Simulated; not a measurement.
Values are calculated unless marked as measured or tabulated.
Q: The mean radii <r> (bohr) of the occupied orbitals of an atom or ion are listed with their occupations. Level of theory: Dirac Kohn-Sham, PBE, spin-unpolarised, spherical densities, point nucleus (a radial shooting solver on a logarithmic mesh with Libxc functionals).

orbital      occ.      <r>
1s1/2           2  0.01409
2s1/2           2  0.05841
2p1/2           2  0.04745
2p3/2           4  0.05741
3s1/2           2   0.1520
3p1/2           2   0.1430
3p3/2           4   0.1610
3d3/2           4   0.1390
3d5/2           6   0.1443
4s1/2           2   0.3314
4p1/2           2   0.3303
4p3/2           4   0.3663
4d3/2           4   0.3643
4d5/2           6   0.3753
4f5/2           6   0.3677
4f7/2           8   0.3732
5s1/2           2   0.6983
5p1/2           2   0.7293
5p3/2           4   0.8088
5d3/2           4   0.9168
5d5/2           6   0.9457
6s1/2           2    1.553
6p1/2           2    1.741
6p3/2           4    1.964
6d3/2         0.4    2.817
5f5/2    0.428571    1.638
6d5/2         0.6    2.921
5f7/2    0.571429    1.686

Name the element and its charge. Open shells, if any, are shared by 2j + 1.

A: Z = 90, thorium, charge +2: Th2+ in [Rn] 5f1 6d1. The 1s radius gives Z: for a bare nucleus <r> = (2 gamma + 1)/(2Z) with gamma = sqrt(1 - (Z/c)^2), 0.01393 bohr for Z = 90, and screening makes it slightly larger (0.01409 here). The occupations add up to 88, and the charge is Z minus that.

Timing: the calculation behind this took 0.23 s of wall time on one thread (processor not recorded).
